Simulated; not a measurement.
Calculated with an electronic-structure code (gas phase, PBE0-D4/def2-TZVP geometries, no zero-point term in ΔE). CCSD(T)/CBS adds triple-zeta CCSD(T) − MP2 to the extrapolated MP2 energy (def2 sets, frozen cores). Functionals use def2-TZVPP. For Ge outer-core shells are correlated without core-valence functions, which leaves a few kJ/mol of doubt a bond. Scalar relativity is left out up to krypton. Each species was taken in one conformer, which may not be the lowest.

`C[SiH2][SiH](C)F` + `[CH3][GeH3]` → `C[SiH2][CH2][GeH3]` + `C[SiH2]F`  (formal exchange of groups at the Si–Si bond)

`C[SiH2][SiH](C)F`:

```xyz
14

C    -2.006   -0.999   -1.242
Si   -0.664   -0.987    0.069
Si    0.708    0.909   -0.093
C     1.979    1.019    1.262
F    -0.232    2.220   -0.023
H    -2.639   -0.114   -1.149
H    -1.569   -1.000   -2.243
H    -2.638   -1.884   -1.144
H     0.209   -2.190   -0.068
H    -1.269   -1.037    1.432
H     1.384    0.952   -1.422
H     2.571    1.932    1.166
H     1.508    1.015    2.248
H     2.659    0.164    1.206
```

`[CH3][GeH3]`:

Cartesian coordinates in Å:
```
C -0.341 -0.947 -0.245
Ge 0.302 0.838 0.217
H -1.422 -1.007 -0.108
H -0.109 -1.175 -1.286
H 0.132 -1.696 0.390
H -0.369 1.898 -0.675
H 1.826 0.927 0.020
H -0.020 1.161 1.687
```

`C[SiH2][CH2][GeH3]`:

Cartesian coordinates in Å:
```
C -1.480 -0.418 1.265
Si -0.300 0.965 0.825
C 0.367 0.781 -0.913
Ge 1.342 -0.885 -1.240
H -0.980 -1.390 1.237
H -1.883 -0.277 2.270
H -2.319 -0.451 0.566
H 0.844 0.972 1.781
H -1.002 2.275 0.956
H 1.044 1.612 -1.130
H -0.454 0.840 -1.634
H 2.452 -1.064 -0.189
H 1.982 -0.871 -2.640
H 0.387 -2.089 -1.152
```

`C[SiH2]F`:

Z-matrix (Å, degrees):
```
C
Si 1 1.853
H 1 1.094 2 110.1
H 1 1.092 2 111.0 3 -119.6
H 1 1.092 2 111.1 3 119.7
F 2 1.604 1 109.4 3 179.8
H 2 1.485 1 111.5 3 61.3
H 2 1.485 1 111.5 3 -61.7
```

```
             level  ΔE (kJ/mol)
            PBE-D4          2.6
            B2PLYP        -11.7
    MP2/def2-TZVPP        -22.7
SCS-MP2/def2-TZVPP        -21.6
   CCSD/def2-TZVPP        -15.7
SCS-MP2/def2-QZVPP        -21.7
      HF/CBS(def2)        -17.8
    CCSD/CBS(def2)        -15.9
```

(1) What does CCSD(T)/CBS give? (Estimate.)

Largest T1 diagnostic among the species: 0.011.

Results:

(1) The calculation gave: -15.6 kJ/mol. The listed levels differ from it by 18.2, 3.9, -7.1, -6.0, -0.1, -6.1, -2.2, -0.3 kJ/mol.

The D4 term adds −3.0 kJ/mol with B3LYP and −1.5 kJ/mol with PBE0; it sums over pairs of atoms, weighted by their polarisabilities, and B3LYP, whose exchange is more repulsive, gets the larger term. From PBE to PBE0 (25 % exact exchange), in def2-TZVPP and without D4, ΔE moves by −5.7 kJ/mol.

B3LYP here is the variant with VWN-RPA as its local correlation; programs differ in this.

CCSD(T)/CBS has its own doubt, a few kJ/mol and more with outer-core shells, so smaller differences from it don't rank the levels.

Wall times of runs on species here (8 to 14 atoms): PBE-D4/def2-TZVPP single point (4 runs), 1.6 to 2.6 s each on 2 to 4 threads, plus one NVIDIA H100 GPU for one of the runs; PBE0-D4/def2-TZVPP single point (4 runs), 1.9 to 2.8 s each on 2 to 4 threads, plus one NVIDIA H100 GPU for one of the runs; PBE0-D4/def2-TZVP relaxation (4 runs), 9.5 to 22 s each on 2 to 4 threads, plus one NVIDIA H100 GPU for one of the runs; MP2/def2-QZVPP single point (4 runs), 7.5 to 18 s each on 2 to 4 threads, plus one NVIDIA H100 GPU for one of the runs; CCSD(T)/def2-TZVPP single point (4 runs), 1.9 s to 4.3 min each on 2 to 4 threads, plus one NVIDIA H100 GPU for 2 of the runs; PBE0-D4/def2-TZVP vibrational analysis (3 runs), 59 s to 1.8 min each on 2 to 4 threads. They ran on AMD EPYC 7R13 or AMD EPYC 9R45 (where recorded). Some hosts and some GPUs were shared, and the program was a development build.
